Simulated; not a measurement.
## Nudged elastic band run: C$_{3}$H$_{6}$OSe

Input:

```yaml
crystal:
  periodic: [false, false, false]
  atoms:
    - { symbol: C, position_ang: [-1.198804, 0.87398, -0.96838] }
    - { symbol: O, position_ang: [-0.780229, -0.215867, -0.202876] }
    - { symbol: C, position_ang: [0.539627, -0.318301, 0.02881] }
    - { symbol: C, position_ang: [0.955146, -1.112528, 1.168963] }
    - { symbol: Se, position_ang: [1.344328, 0.794679, 1.492643] }
    - { symbol: H, position_ang: [-0.704099, 0.885753, -1.94351] }
    - { symbol: H, position_ang: [-0.989575, 1.811607, -0.450193] }
    - { symbol: H, position_ang: [-2.270218, 0.77279, -1.116007] }
    - { symbol: H, position_ang: [1.171177, -0.304278, -0.854267] }
    - { symbol: H, position_ang: [1.83607, -1.733831, 1.077962] }
    - { symbol: H, position_ang: [0.161878, -1.510905, 1.787255] }
basis:
  gaussian: { orbitals: def2-SVP }
hamiltonian:
  xc: hf
neb:
  order_check: false
  images: 7
  f_tol: 0.05
  max_iterations: 28
  final_atoms:
    - { symbol: C, position_ang: [-1.37658402, 0.88020762, -1.13089027] }
    - { symbol: O, position_ang: [-0.96476149, -0.44390749, -0.97192883] }
    - { symbol: C, position_ang: [2.63754537, -0.44177091, 0.99209776] }
    - { symbol: C, position_ang: [1.36332749, -0.9646256, 1.41410654] }
    - { symbol: Se, position_ang: [1.8630234, 0.78027018, 2.1855096] }
    - { symbol: H, position_ang: [-0.67164134, 1.46061056, -1.73249856] }
    - { symbol: H, position_ang: [-1.42886774, 1.33268722, -0.14283383] }
    - { symbol: H, position_ang: [-2.36679421, 0.94711122, -1.5901359] }
    - { symbol: H, position_ang: [-0.89279486, -0.86527589, -1.81404968] }
    - { symbol: H, position_ang: [1.36202204, -1.80134098, 2.10668097] }
    - { symbol: H, position_ang: [0.54082637, -0.94086693, 0.70434221] }
  initial_path:
    images:
      - { positions_ang: [[-1.198804, 0.87398, -0.96838], [-0.780229, -0.215867, -0.202876], [0.539627, -0.318301, 0.02881], [0.955146, -1.112528, 1.168963], [1.344328, 0.794679, 1.492643], [-0.704099, 0.885753, -1.94351], [-0.989575, 1.811607, -0.450193], [-2.270218, 0.77279, -1.116007], [1.171177, -0.304278, -0.854267], [1.83607, -1.733831, 1.077962], [0.161878, -1.510905, 1.787255]] }
      - { positions_ang: [[-1.1582398, 0.87270697, -0.97045624], [-0.76294789, -0.21290455, -0.20547626], [0.56344308, -0.2613195, 0.03518279], [1.00752335, -1.08680584, 1.15717983], [1.26892473, 0.80238192, 1.55910163], [-0.67014998, 0.89533262, -1.95043822], [-0.9611484, 1.82613401, -0.44835861], [-2.23811673, 0.79610362, -1.13418428], [0.91710933, -0.47899942, -0.81241903], [1.90747882, -1.65661766, 1.06096578], [0.19142449, -1.55291318, 1.72930261]] }
      - { positions_ang: [[-1.11767561, 0.87143394, -0.97253248], [-0.74566679, -0.2099421, -0.20807652], [0.58725917, -0.20433799, 0.04155557], [1.0599007, -1.06108368, 1.14539666], [1.19352145, 0.81008484, 1.62556026], [-0.63620096, 0.90491223, -1.95736644], [-0.93272179, 1.84066102, -0.44652422], [-2.20601547, 0.81941724, -1.15236156], [0.66304166, -0.65372085, -0.77057105], [1.97888764, -1.57940431, 1.04396956], [0.22097099, -1.59492135, 1.67135022]] }
      - { positions_ang: [[-1.07711141, 0.87016091, -0.97460871], [-0.72838568, -0.20697964, -0.21067679], [0.61107525, -0.14735649, 0.04792836], [1.11227805, -1.03536152, 1.13361349], [1.11811818, 0.81778777, 1.69201889], [-0.60225194, 0.91449185, -1.96429467], [-0.90429519, 1.85518803, -0.44468982], [-2.1739142, 0.84273087, -1.17053883], [0.40897399, -0.82844227, -0.72872308], [2.05029646, -1.50219097, 1.02697334], [0.25051748, -1.63692953, 1.61339783]] }
      - { positions_ang: [[-1.03654721, 0.86888787, -0.97668495], [-0.71110458, -0.20401719, -0.21327705], [0.63489134, -0.09037498, 0.05430115], [1.1646554, -1.00963936, 1.12183032], [1.04271491, 0.82549069, 1.75847752], [-0.56830292, 0.92407147, -1.97122289], [-0.87586858, 1.86971504, -0.44285543], [-2.14181294, 0.86604449, -1.18871611], [0.15490632, -1.00316369, -0.68687511], [2.12170529, -1.42497763, 1.00997712], [0.28006397, -1.6789377, 1.55544544]] }
      - { positions_ang: [[-1.12155642, 0.87171781, -1.01523628], [-0.77451881, -0.26398977, -0.40293999], [1.13555485, -0.17822396, 0.2887503], [1.21432342, -0.99838592, 1.19489938], [1.24779203, 0.81418556, 1.86523554], [-0.59413752, 1.05820624, -1.91154181], [-1.01411837, 1.73545808, -0.36785003], [-2.19805825, 0.88631117, -1.28907106], [-0.10701898, -0.96869174, -0.96866875], [1.93178447, -1.51906847, 1.28415308], [0.34525457, -1.49442001, 1.34266963]] }
      - { positions_ang: [[-1.20656562, 0.87454775, -1.05378761], [-0.83793303, -0.32396234, -0.59260294], [1.63621836, -0.26607295, 0.52319945], [1.26399144, -0.98713248, 1.26796843], [1.45286915, 0.80288044, 1.97199356], [-0.61997213, 1.19234102, -1.85186072], [-1.15236816, 1.60120113, -0.29284463], [-2.25430357, 0.90657785, -1.38942601], [-0.36894427, -0.93421979, -1.25046239], [1.74186366, -1.61315931, 1.55832904], [0.41044517, -1.30990232, 1.12989382]] }
      - { positions_ang: [[-1.29157482, 0.87737768, -1.09233894], [-0.90134726, -0.38393491, -0.78226589], [2.13688187, -0.35392193, 0.75764861], [1.31365947, -0.97587904, 1.34103749], [1.65794627, 0.79157531, 2.07875158], [-0.64580674, 1.32647579, -1.79217964], [-1.29061795, 1.46694417, -0.21783923], [-2.31054889, 0.92684454, -1.48978096], [-0.63086957, -0.89974784, -1.53225604], [1.55194285, -1.70725015, 1.832505], [0.47563577, -1.12538462, 0.91711801]] }
      - { positions_ang: [[-1.37658402, 0.88020762, -1.13089027], [-0.96476149, -0.44390749, -0.97192883], [2.63754537, -0.44177091, 0.99209776], [1.36332749, -0.9646256, 1.41410654], [1.8630234, 0.78027018, 2.1855096], [-0.67164134, 1.46061056, -1.73249856], [-1.42886774, 1.33268722, -0.14283383], [-2.36679421, 0.94711122, -1.5901359], [-0.89279486, -0.86527589, -1.81404968], [1.36202204, -1.80134098, 2.10668097], [0.54082637, -0.94086693, 0.70434221]] }
```

Launched with:

```bash
$ dft run input.yaml --threads 2 --pin off --max-ram 3072MiB --backend cpu --events-out ev --progress --plain --runs-dir out
```

Output, in part (warnings, iteration lines, the closing report on the highest movable image, with atoms numbered from 0):

```
NEB end point (image 0): max|allowed force component| = 4.127e-3 eV/Å (the criterion of neb.relax_end_points is 1.000e-2)
NEB end point (image 8): max|allowed force component| = 1.566e-2 eV/Å (the criterion of neb.relax_end_points is 1.000e-2)
NEB iter   1: max|band force component| = 2.267e1 eV/Å  barrier→ = 9.9000 eV  barrier← = 6.9932 eV  Δτ_max = 0.1999 Å  (406 SCF iters)
NEB iter   2: max|band force component| = 4.273e0 eV/Å  barrier→ = 5.4883 eV  barrier← = 2.5815 eV  Δτ_max = 0.2000 Å  (274 SCF iters)
NEB iter   3: max|band force component| = 2.928e0 eV/Å  barrier→ = 4.7748 eV  barrier← = 1.8681 eV  Δτ_max = 0.1975 Å  (275 SCF iters)
NEB iter   4: max|band force component| = 9.801e0 eV/Å  barrier→ = 4.9591 eV  barrier← = 2.0523 eV  Δτ_max = 0.1001 Å  (269 SCF iters)
NEB iter   5: max|band force component| = 2.065e0 eV/Å  barrier→ = 4.7035 eV  barrier← = 1.7968 eV  Δτ_max = 0.1946 Å  (270 SCF iters)
NEB iter   6: max|band force component| = 2.742e0 eV/Å  barrier→ = 4.6233 eV  barrier← = 1.7165 eV  Δτ_max = 0.0971 Å  (277 SCF iters)
NEB iter   7: max|band force component| = 2.558e0 eV/Å  barrier→ = 4.3047 eV  barrier← = 1.3979 eV  Δτ_max = 0.0976 Å  (279 SCF iters)
NEB iter   8: max|band force component| = 8.250e-1 eV/Å  barrier→ = 4.0010 eV  barrier← = 1.0942 eV  Δτ_max = 0.1924 Å  (274 SCF iters)
NEB iter   9: max|band force component| = 8.660e-1 eV/Å  barrier→ = 4.0345 eV  barrier← = 1.1278 eV  Δτ_max = 0.0954 Å  (271 SCF iters)
NEB iter  10: max|band force component| = 1.416e0 eV/Å  barrier→ = 3.9582 eV  barrier← = 1.0514 eV  CI = image 3  Δτ_max = 0.0959 Å  (273 SCF iters)
NEB iter  11: max|band force component| = 1.057e0 eV/Å  barrier→ = 4.0330 eV  barrier← = 1.1262 eV  CI = image 3  Δτ_max = 0.1389 Å  (278 SCF iters)
NEB iter  12: max|band force component| = 1.217e0 eV/Å  barrier→ = 4.2906 eV  barrier← = 1.3838 eV  CI = image 3  Δτ_max = 0.1967 Å  (277 SCF iters)
NEB iter  13: max|band force component| = 3.547e0 eV/Å  barrier→ = 4.5420 eV  barrier← = 1.6353 eV  CI = image 3  Δτ_max = 0.0961 Å  (276 SCF iters)
NEB iter  14: max|band force component| = 1.295e0 eV/Å  barrier→ = 4.4264 eV  barrier← = 1.5197 eV  CI = image 3  Δτ_max = 0.0907 Å  (273 SCF iters)
NEB iter  15: max|band force component| = 4.048e-1 eV/Å  barrier→ = 4.4235 eV  barrier← = 1.5167 eV  CI = image 3  Δτ_max = 0.0632 Å  (277 SCF iters)
NEB iter  16: max|band force component| = 4.034e-1 eV/Å  barrier→ = 4.4144 eV  barrier← = 1.5076 eV  CI = image 3  Δτ_max = 0.0245 Å  (271 SCF iters)
NEB iter  17: max|band force component| = 1.831e-1 eV/Å  barrier→ = 4.4135 eV  barrier← = 1.5067 eV  CI = image 3  Δτ_max = 0.0224 Å  (263 SCF iters)
NEB iter  18: max|band force component| = 1.025e-1 eV/Å  barrier→ = 4.4121 eV  barrier← = 1.5054 eV  CI = image 3  Δτ_max = 0.0285 Å  (251 SCF iters)
NEB iter  19: max|band force component| = 4.086e-2 eV/Å  barrier→ = 4.4111 eV  barrier← = 1.5043 eV  CI = image 3  Δτ_max = 0.0000 Å  (561 SCF iters)
Total energy: -70508.84088064 eV, -2591.1521097546 hartree
Atom 0 at    -1.175182     0.874326    -0.896736 Å, force     0.002617    -0.001221     0.002525 eV/Å
Atom 1 at    -0.645473    -0.376255    -0.530325 Å, force    -0.028468    -0.014146     0.006949 eV/Å
Atom 2 at     0.972663    -0.465492    -0.086619 Å, force    -0.030830    -0.018801    -0.040888 eV/Å
Atom 3 at     1.052228    -1.011995     1.249867 Å, force     0.020651     0.015197    -0.003669 eV/Å
Atom 4 at     1.533490     0.905213     1.147157 Å, force     0.003214    -0.003576     0.003534 eV/Å
Atom 5 at    -0.496623     1.409569    -1.563392 Å, force     0.000869    -0.001779     0.000023 eV/Å
Atom 6 at    -1.346633     1.478057    -0.008525 Å, force     0.001340     0.002407    -0.002876 eV/Å
Atom 7 at    -2.119384     0.699710    -1.410130 Å, force     0.001075    -0.001665    -0.000515 eV/Å
Atom 8 at     0.275437    -0.685195    -1.136073 Å, force     0.042331     0.026637     0.034931 eV/Å
Atom 9 at     1.882912    -1.670111     1.473867 Å, force    -0.007686    -0.004302     0.002626 eV/Å
Atom 10 at     0.131866    -1.214727     1.781311 Å, force    -0.005112     0.001248    -0.002640 eV/Å
Dipole moment:    -0.325511    -0.039681    -0.102649 e Å
```

It converged. A structure lower than the last end lies on the path between it and the top, so the climb from that side starts below the end, which may itself be a saddle point or a shallow side well. Neighbouring images differ by up to 3.6 eV, so the band resolves the path poorly. A vibrational analysis at the climbing image gives one clearly imaginary mode, 1953i cm⁻¹: a first-order saddle point. The orbitals stay closed-shell, which can raise the energy where a bond breaks towards radicals; this wasn't checked here.

Final band (atoms are numbered from 1 in the order of the input):

| image | path coordinate (Å) | energy (kJ/mol) | O2–C3 (Å) | C3–H9 (Å) | O2–H9 (Å) |
| --- | --- | --- | --- | --- | --- |
| 0 | 0.00 | 0.0 | 1.34 | 1.09 | 2.06 |
| 1 | 0.71 | 3.3 | 1.35 | 1.09 | 2.06 |
| 2 | 1.42 | 77.1 | 1.38 | 1.07 | 1.80 |
| 3 | 2.14 | 425.6 | 1.68 | 1.28 | 1.14 |
| 4 | 2.95 | 300.5 | 2.38 | 2.03 | 0.95 |
| 5 | 3.77 | 280.1 | 2.87 | 2.73 | 0.94 |
| 6 | 4.58 | 279.6 | 3.36 | 3.26 | 0.94 |
| 7 | 5.40 | 280.4 | 3.79 | 3.96 | 0.94 |
| 8 | 6.22 | 280.5 | 4.10 | 4.53 | 0.94 |

Run time: 11 min on 2 threads of AMD EPYC 7571 (shared host), peak memory 0.31 GiB.
